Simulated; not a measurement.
Worked example: the barrier

An elementary step of C2H7BO2, singlet (C₂H₇BO₂ ([CH3][O][B]([CH3])[OH]) → CH₃BO ([CH3][B][O]) + CH₄O ([CH3][OH]); bonds formed: O2–H5; bonds broken: B1–O2, O4–H5). “Start” is the structure reached by relaxing down from the saddle towards the reactants; PBE0-D4/def2-TZVP structures. The saddle:

B1  (-0.919, 0.404, 0.210)
O2  (-0.059, 0.145, -1.088)
C3  (1.362, 0.065, -1.039)
O4  (-1.432, 1.539, -0.109)
H5  (-0.557, 1.151, -1.147)
C6  (-0.899, -0.651, 1.352)
H7  (1.641, -0.882, -0.577)
H8  (1.749, 0.096, -2.056)
H9  (1.781, 0.893, -0.459)
H10  (0.107, -0.769, 1.768)
H11  (-1.207, -1.633, 0.983)
H12  (-1.567, -0.358, 2.162)
(Å)

Basis: def2-TZVPP and def2-QZVPP; cores frozen in the correlated methods.

Energies in eV:

| quantity | saddle | start |
| --- | --- | --- |
| Hartree–Fock, triple zeta (X = 3) | -6920.97806 | -6923.72940 |
| Hartree–Fock, quadruple zeta (X = 4) | -6921.30398 | -6924.06387 |
| MP2 correlation, X = 3 | -25.83353 | -25.20292 |
| MP2 correlation, X = 4 | -27.66613 | -27.03971 |
| CCSD(T) correlation, X = 3 | -27.68316 | -27.12914 |

Work out the barrier at the basis limit: extrapolate Hartree–Fock as E(X) = E∞ + A exp(−7.88 √X) and the MP2 correlation as E(X) = E∞ + B X^−2.97 (the exponents that Neese and Valeev fitted for def2-TZVPP and QZVPP), then add CCSD(T) − MP2 in triple zeta.

Each step is linear, so take the differences first (saddle − start): Hartree–Fock 2.75134 (X = 3) and 2.75989 (X = 4); MP2 correlation -0.63061 and -0.62642; CCSD(T) correlation -0.55402.
Two points give E∞ = E(4) + w [E(4) − E(3)], with w = 1/(exp(7.88 (2 − √3)) − 1) = 0.1377 for Hartree–Fock and w = 1/((4/3)^2.97 − 1) = 0.7407 for the correlation.
Hartree–Fock: 2.75989 + 0.1377 × 0.00855 = 2.7611 eV.
MP2 correlation: -0.62642 + 0.7407 × 0.00419 = -0.6233 eV.
CCSD(T) − MP2: -0.55402 − (-0.63061) = 0.0766 eV.
Sum: 2.7611 + (-0.6233) + 0.0766 = 2.2144 eV, or 51.07 kcal/mol. Plain CCSD(T) in triple zeta gives 2.1973 eV, so the larger basis shifts the result by 0.0171 eV.

T1 diagnostic: at most 0.015.

Labels in which every atom is bracketed show which atoms are joined, not bond orders.

For scale, one of the runs: CCSD(T)/def2-TZVPP, 253 basis functions, launched by `dft run in.yaml --threads 4 --pin off --events-out ev --progress --plain --max-ram 9574MiB`. The run took 3.2 min on 4 CPU threads of an Arm Neoverse V1 (shared host), with 6 GiB of host memory at its peak.
